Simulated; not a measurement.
The numbers below are computed, except where a source is named.
No LIII, configuration [Kr] 4d10 4f4.

Level of theory: scalar-relativistic Kohn-Sham, PBE, spin-unpolarised, spherical densities, point nucleus (a radial shooting solver on a logarithmic mesh with Libxc functionals).

Energy parts (Ry):
total: -69481.8579
kinetic: 87334.2347
electron-nucleus: -170992.5614
Hartree: 15108.4348
exchange-correlation: -931.9659

Orbitals (lengths in bohr, moments of r in powers of bohr):
orbital,occ.,eigenvalue (Ry),<r^4>
1s,2,-11245.19,1.093e-07
2s,2,-2339.472,0.00001416
2p,6,-1893.946,0.00001471
3s,2,-742.9519,0.0004876
3p,6,-621.6799,0.0006344
3d,10,-535.4480,0.0004915
4s,2,-317.8525,0.007949
4p,6,-275.7331,0.01094
4d,10,-241.8720,0.01187
4f,4,-211.5343,0.009082

The highest occupied level is 4f at -2878.1 eV. For comparison, the ionisation energy in NIST's Atomic Spectra Database is 2860 eV (theoretical). In exact Kohn-Sham theory the highest level is minus the ionisation energy, but local and semilocal functionals leave it too shallow, through self-interaction and a potential that decays too fast; potentials with the right tail come closer. The density falls to 0.001 e/bohr^3 at r = 0.83 bohr. Summed over all electrons, <r^2> = 2.230 bohr^2, which gives a Langevin (diamagnetic) susceptibility term of -1.77 x 10^-6 cm^3/mol.

Beside tabulated values, note that spin-unpolarised runs miss the spin-polarisation part of the exchange energy of open shells, and scalar-relativistic runs lack spin-orbit coupling.

Run time: the run behind this took 0.12 s on one thread (processor not recorded).
